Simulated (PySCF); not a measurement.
**Distorted geometries of [Bi(NCO)2]+**

[Bi(NCO)2]+ (singlet). PySCF 2.14.0, RKS TPSS, Bi def2-SVP with ECP60, N def2-SVP, C def2-SVP, O def2-SVP; non-relativistic Hamiltonian with scalar-relativistic core potentials where named; density fitting; no spin-orbit coupling. Relaxed geometry:

```xyz
7

Bi    0.1960   -1.4448    0.0000
N     0.0052   -0.0385    1.5177
C    -0.0534    0.3935    2.6677
O    -0.1155    0.8516    3.7381
N     0.0052   -0.0385   -1.5177
C    -0.0534    0.3935   -2.6677
O    -0.1155    0.8516   -3.7381
```

**Question.** Order these distorted geometries by energy above the relaxed one, lowest first.
A.
```xyz
7

Bi    0.2172   -1.3988    0.0087
N     0.0990    0.0894    1.4331
C    -0.0428    0.4799    2.6738
O    -0.2116    0.8318    3.5670
N    -0.1539   -0.2242   -1.5317
C     0.0402    0.3596   -2.6619
O    -0.0794    0.8307   -3.4891
```
B.
```xyz
7

Bi    0.1641   -1.6026    0.1622
N     0.0405   -0.1419    1.6020
C     0.0095    0.5996    2.7080
O    -0.2897    1.0210    3.6570
N    -0.0954   -0.0745   -1.4137
C    -0.0585    0.4504   -2.7559
O     0.0982    0.7164   -3.9597
```
C.
```xyz
7

Bi    0.2189   -1.5230    0.0329
N    -0.0424   -0.0122    1.4031
C    -0.0132    0.4484    2.6276
O    -0.1041    0.8574    3.7093
N     0.0061    0.0413   -1.3512
C    -0.0507    0.3612   -2.6450
O    -0.1461    0.7952   -3.7767
```

**Answer.** C (0.75 eV), B (2.73 eV), A (7.04 eV).

**Question.** Which forces (eV/Å) act in the one that lies 0.75 eV up?

**Answer.** 
```
Bi   0.03  0.08 -0.35
N    0.27  2.11  4.91
C   -0.56 -2.29 -4.32
O    0.24  0.28  0.01
N   -0.21  1.41 -5.87
C   -0.22  0.13  1.15
O    0.44 -1.73  4.47
```
Forces carry noise of the integration grid, about 0.01 to 0.03 eV/Å.

No frequency check is given that shows the relaxed geometry to be a minimum.

Timing: 4 timed runs behind this (inputs of 7 atoms) needed 6 to 83 s of wall time each, on 2 threads of Arm Neoverse V1. The hosts were shared with other jobs.
